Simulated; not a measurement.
Results of a calculation; reference values are marked as such.
All-electron atom: Ti I in [Ar] 4s(up 0.5, down 0.5) 3d(up 2, down 1) (fractional occupations, a model configuration).

Level of theory: non-relativistic Kohn-Sham, PBEsol, spin-polarised, spherical densities, point nucleus (a radial shooting solver on a logarithmic mesh with Libxc functionals).

Energy parts (hartree):
total: -848.09963
kinetic: 847.21637
electron-nucleus: -2012.40582
Hartree: 357.92249
exchange-correlation: -40.83266

Orbitals (lengths in bohr, moments of r in powers of bohr):
orbital  occ.  eigenvalue (hartree)      <r>   <1/r>
1s down     1             -177.4004  0.07023   21.51
1s up       1             -177.4002  0.07023   21.51
2s up       1             -19.34377   0.3280   4.488
2s down     1             -19.33486   0.3279   4.489
2p up       3             -16.14318   0.2911   4.427
2p down     3             -16.13640   0.2910   4.429
3s up       1              -2.15075    1.022   1.374
3s down     1              -2.12324    1.022   1.374
3p up       3              -1.31389    1.102   1.246
3p down     3              -1.28630    1.102   1.246
4s up     0.5              -0.13958    3.720  0.3480
4s down   0.5              -0.12859    3.825  0.3376
3d up       2              -0.08302    1.879  0.7882
3d down     1              -0.05926    2.009  0.7619

The highest occupied level is 3d down at -1.613 eV. Summed over all electrons, <r^2> = 44.66 bohr^2, which gives a Langevin (diamagnetic) susceptibility term of -35.4 x 10^-6 cm^3/mol. Spin moment in Bohr magnetons: 1. The spin density at the nucleus is -0.0767 e/bohr^3 (1s 0.0007, 2s -0.1974, 3s 0.0197, 4s 0.1003), a Fermi contact field of -4.02 T. The density falls to 0.001 e/bohr^3 at r = 4.70 bohr. The electron density at the nucleus is 7122 e/bohr^3. Virial ratio -V/T = 2.00104.

Cost: the run behind this took 0.15 s on one thread (processor not recorded).
